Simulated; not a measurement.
Reactions of CH₅B₂ClO (`BC(Cl)BO`).

Gas-phase electronic energies from the program, PBE0-D4/def2-TZVP geometries. CCSD(T)/CBS adds triple-zeta CCSD(T) − MP2 to the extrapolated MP2 energy (def2 sets, frozen cores). This one scheme is used for every species. Double bonds are as drawn, so ΔE can hold a change between cis and trans. DFT in def2-TZVPP. For Ga outer-core shells are correlated without core-valence functions, which leaves a few kJ/mol of doubt a bond. Scalar relativity is left out up to krypton. One conformer a species, not always the lowest. Close contacts that the SMILES don't draw, and that count in the energies: Ga···O 2.21 Å in `OB[NH][GaH2]`.

| reaction | CCSD(T)/CBS(def2) (kJ/mol) |
| --- | --- |
| `BC(Cl)BO` + `NC(F)S` → `BNC(F)S` + `OBCCl` | ? |
| `BC(Cl)BO` + CH₃SH → `CSBO` + `BCCl` | -40 |
| `BC(Cl)BO` + `[SiH3]S` → `OBS[SiH3]` + `BCCl` | -35 |
| `BC(Cl)BO` + `[NH2][GaH2]` → `OB[NH][GaH2]` + `BCCl` | -66 |
| `BC(Cl)BO` + `O/C=C/[SiH3]` → `B[SiH2]/C=C/O` + `OBCCl` | 51 |
| `BC(Cl)BO` + `NC(F)[SiH3]` → `NC(F)([SiH3])BO` + `BCCl` | 39 |
| `BC(Cl)BO` + `CCC` → `CCCBO` + `BCCl` | ? |
| `BC(Cl)BO` + `COCN` → `BNCOC` + `OBCCl` | -129 |
| `BC(Cl)BO` + `N[SiH3]` → `B[SiH2]N` + `OBCCl` | ? |
| `BC(Cl)BO` + `OCO` → `OBOCO` + `BCCl` | -94 |

Q: Fill in the missing values. (Estimate.)

A: The calculation gave: `BC(Cl)BO` + `NC(F)S` → `BNC(F)S` + `OBCCl`: -122.4 kJ/mol; `BC(Cl)BO` + `CCC` → `CCCBO` + `BCCl`: +31.4 kJ/mol; `BC(Cl)BO` + `N[SiH3]` → `B[SiH2]N` + `OBCCl`: +41.1 kJ/mol.

Largest T1 diagnostic: 0.014, for `[NH2][GaH2]`.

Wall-clock times of runs on species here (6 to 14 atoms): PBE0-D4/def2-TZVPP single point (23 runs), 0.35 to 4.2 s each on 2 to 4 threads, plus one NVIDIA H100 GPU for one of the runs; PBE0-D4/def2-TZVP vibrational analysis (14 runs), 7.5 s to 2.5 min each on 2 to 4 threads. They ran on various AMD EPYC, Arm Neoverse and Intel Xeon processors (where recorded). Some hosts and some GPUs were shared, and the program was a development build.
